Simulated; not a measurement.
Coupled-cluster diagnostics for cis-Zr(THF)2Cl4 (C₈H₁₆Cl₄O₂Zr).

Geometry of the singlet (PBE-D4/def2-SVP):

Cartesian coordinates in Å:
```
C 0.790 0.969 -1.483
C 1.169 2.443 -1.422
C 2.605 2.379 -0.885
C 2.510 1.278 0.164
C -1.456 -0.040 1.284
C -2.932 0.003 0.906
C -3.247 -1.483 0.689
C -1.998 -1.977 -0.028
Cl 0.659 -3.976 1.193
Cl 3.662 -2.071 0.125
Cl 1.431 -0.740 2.573
Cl 0.706 -2.234 -1.927
O 1.482 0.365 -0.348
O -0.911 -1.155 0.515
Zr 1.310 -1.829 0.398
H -0.292 0.763 -1.369
H 1.142 0.468 -2.408
H 1.088 2.935 -2.411
H 0.512 2.990 -0.713
H 3.306 2.086 -1.693
H 2.959 3.336 -0.454
H 3.438 0.690 0.300
H 2.168 1.642 1.155
H -0.883 0.869 1.017
H -1.288 -0.251 2.360
H -3.549 0.475 1.695
H -3.082 0.574 -0.034
H -3.365 -2.000 1.663
H -4.165 -1.658 0.095
H -1.741 -3.036 0.168
H -2.026 -1.812 -1.125
```

In the def2 sets Zr takes a core potential; there is no spin–orbit coupling. Correlated methods freeze 30 core orbitals; core or outer-core shells of Zr are correlated, in sets that lack core-valence functions.

Estimate the CCSD(T) correlation energy, the shares of MP2 and (T), T1 and the reference's ⟨S²⟩ for: charge 0, singlet, own geometry in def2-SVP; and the rough time on 2 threads of AMD EPYC 7R13 on a shared host and a share (18 GiB) of an NVIDIA H100 80GB HBM3.


| state | basis | correlation (eV) | MP2 share (%) | (T) share (%) | T1 | ⟨S²⟩ (pure) | wall time |
| --- | --- | --- | --- | --- | --- | --- | --- |
| charge 0, singlet, own geometry | def2-SVP | -68.001 | 91.4 | 3.1 | 0.013 | 0.00 (0.00) | 69 s |
Customary marks for T1 are 0.02 (closed shells), 0.045 (open shells) and about 0.05 (3d metals). T1 stays under 0.02 throughout.
